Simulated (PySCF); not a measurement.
(Et2Ga-mu-NH2)2, C₈H₂₄Ga₂N₂.
Structure used (PBE0-D3(BJ)/def2-SVP), in Å, numbered top down from 1:
```
atom  x, y, z in Å
Ga1    1.0943    0.8899    0.4134
C2     2.9386    0.1567    0.3957
C3     3.4201   -0.3234    1.7628
C4     0.4923    2.5339    1.3512
C5    -0.9997    2.8328    1.2344
N6     0.3149    0.8398   -1.4574
Ga7   -0.9987   -0.6376   -1.0070
C8    -0.4614   -2.3190   -1.9185
C9     1.0213   -2.6673   -1.8330
C10   -2.8461    0.0951   -0.9353
C11   -3.6761   -0.4044    0.2446
N12   -0.1923   -0.6154    0.8527
H13    2.9791   -0.6723   -0.3325
H14    3.6244    0.9288    0.0048
H15    4.4449   -0.7321    1.7351
H16    2.7739   -1.1194    2.1706
H17    3.4205    0.4911    2.5060
H18    0.7780    2.4385    2.4138
H19    1.0811    3.3867    0.9707
H20   -1.6213    2.0104    1.6266
H21   -1.2973    3.7420    1.7843
H22   -1.3109    2.9822    0.1872
H23   -0.1221    1.7103   -1.7578
H24    0.9941    0.5933   -2.1765
H25   -0.7759   -2.2517   -2.9750
H26   -1.0688   -3.1376   -1.4924
H27    1.3677   -2.7601   -0.7899
H28    1.2657   -3.6210   -2.3315
H29    1.6551   -1.8963   -2.3024
H30   -3.3534   -0.1558   -1.8829
H31   -2.7892    1.1973   -0.9119
H32   -3.7703   -1.5031    0.2466
H33   -3.2269   -0.1234    1.2125
H34   -4.7010    0.0044    0.2466
H35    0.2652   -1.4871    1.1170
H36   -0.8609   -0.4065    1.5930
```

The calculation used PySCF, PBE0-D3(BJ)/def2-SVP geometry optimisation, gas phase.

Masses are those of the commonest isotopes; rigid-rotor values at the optimised geometry. The values belong to one conformer.

Question: What are A, B and C (cm⁻¹)?

Answer: Ia = 738.75, Ib = 1105.56, Ic = 1574.43 u·Å²; 505379 MHz·u·Å²/I gives 684.1, 457.1 and 321.0 MHz, that is A = 0.02282, B = 0.01525, C = 0.01071 cm⁻¹.

Question: What kind of rotor is it?

Answer: An asymmetric top. Ray's parameter κ = (2B − A − C)/(A − C) = -0.250; −1 is the prolate and +1 the oblate limit.

Question: Is it planar, by Δ = Ic − Ia − Ib?

Answer: Not planar: Δ = Ic − Ia − Ib = -269.88 u·Å². For a rigid frame Δ = −2 Σ m c², so Σ m c² = 134.94 u·Å² lies off the ab plane: 40.48 from hydrogen and 94.46 from heavier atoms. The atom farthest from that plane is 2.18 Å away.

Question: Give the other two planar moments, Paa and Pbb, and the rms extents of the mass along the axes.

Answer: Paa = Σ m a² = (Ib + Ic − Ia)/2 = 970.62 and Pbb = Σ m b² = (Ia + Ic − Ib)/2 = 603.81 u·Å². With the mass M = 286.05 u, the rms extents √(P/M) along a, b and c are 1.84, 1.45, 0.69 Å.

Question: Where do the levels up to J = 4 lie, in MHz?

Answer: Above 0(0,0):
J = 1: 1(0,1) 778, 1(1,1) 1005, 1(1,0) 1141
J = 2: 2(0,2) 2289, 2(1,2) 2425, 2(1,1) 2834, 2(2,1) 3515, 2(2,0) 3560
J = 3: 3(0,3) 4467, 3(1,3) 4530, 3(1,2) 5337, 3(2,2) 5849, 3(2,1) 6050, 3(3,1) 7349, 3(3,0) 7359
J = 4: 4(0,4) 7278, 4(1,4) 7302, 4(1,3) 8598, 4(2,3) 8925, 4(2,2) 9426, 4(3,2) 10530, 4(3,1) 10595, 4(4,1) 12538, 4(4,0) 12540

Question: Which lines would a microwave search look for?

Answer: The dipole components are |μa| = 0.06 D, |μb| = 0.06 D, |μc| = 0.33 D. The squared components, which scale the intensities, stand as 0.03 : 0.04 : 1.00 (a : b : c). Some lines, for components of 0.1 D or more:

```json
{"type": "c", "branch": "Q", "J(Ka,Kc)": "2(2,1) ← 2(1,1)", "MHz": "681", "lower level (cm⁻¹)": "0.095"}
{"type": "c", "branch": "R", "J(Ka,Kc)": "1(1,0) ← 0(0,0)", "MHz": "1141", "lower level (cm⁻¹)": "0.000"}
{"type": "c", "branch": "R", "J(Ka,Kc)": "2(1,1) ← 1(0,1)", "MHz": "2055", "lower level (cm⁻¹)": "0.026"}
{"type": "c", "branch": "R", "J(Ka,Kc)": "2(2,0) ← 1(1,0)", "MHz": "2419", "lower level (cm⁻¹)": "0.038"}
{"type": "c", "branch": "R", "J(Ka,Kc)": "2(2,1) ← 1(1,1)", "MHz": "2509", "lower level (cm⁻¹)": "0.034"}
```

Not checked by PBE0-D3(BJ)/def2-SVP frequencies. These are rigid-rotor constants of the computed structure; measured ground-state constants (B0) also hold zero-point vibration. A rigid rotor knows nothing of internal rotation, which can split or shift real lines. Quadrupole hyperfine structure (14N, 69Ga) is left out.

Run time: the PBE0-D3(BJ)/def2-SVP geometry optimisation behind this (36 atoms in its input) took 10 min of wall time on 2 threads of Intel Xeon 6975P-C, with a peak memory of 3.6 GiB. The host was shared, so the time is rough.
